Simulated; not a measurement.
Values are calculated unless marked as measured or tabulated.
Species: neutral calcium. Configuration: [Ne] 3s1 3p6 4s2 5s1 (not the ground configuration). Level of theory: non-relativistic Kohn-Sham, PBEsol, spin-polarised, spherical densities, point nucleus; open shells are filled with parallel spins first (a radial shooting solver on a logarithmic mesh with Libxc functionals).

Radial electron density D(r) = 4 pi r^2 rho(r):

```
   r/bohr * D(r) (the largest magnitude, 24.3, reaches the edge; | marks zero)
 0.008228 |      *
 0.009502 |        *
  0.01097 |           *
  0.01278 |              *
  0.01475 |                 *
  0.01718 |                     *
  0.01984 |                          *
  0.02309 |                               *
  0.02667 |                                    *
  0.03105 |                                         *
  0.03586 |                                              *
  0.04141 |                                                 *
  0.04821 |                                                   *
  0.05568 |                                                    *
  0.06481 |                                                  *
  0.07485 |                                               *
  0.08714 |                                           *
   0.1006 |                                        *
   0.1172 |                                      *
   0.1353 |                                      *
   0.1563 |                                         *
   0.1819 |                                              *
   0.2101 |                                                   *
   0.2446 |                                                      *
   0.2825 |                                                     *
   0.3288 |                                               *
   0.3798 |                                      *
   0.4421 |                           *
   0.5106 |                   *
   0.5897 |              *
   0.6865 |            *
   0.7928 |             *
   0.9229 |               *
    1.066 |               *
    1.241 |            *
    1.433 |         *
    1.668 |      *
    1.927 |   *
    2.225 |  *
     2.59 | *
    2.992 | *
    3.483 | *
    4.022 |*
    4.682 |*
    5.407 *
    6.295 *
     7.27 *
    8.396 *
    9.775 *
    11.29 *
    13.14 *
    15.18 *
    17.67 *
    20.41 *
```

D(r) has 4 maxima, at r = 0.0535, 0.255, 0.984, 8.00 bohr, and minima at 0.124, 0.676, 6.10 bohr, inside which lie 2.16, 10.40, 19.07 electrons.

The calculation behind this took 0.21 s of wall time on one thread (processor not recorded).
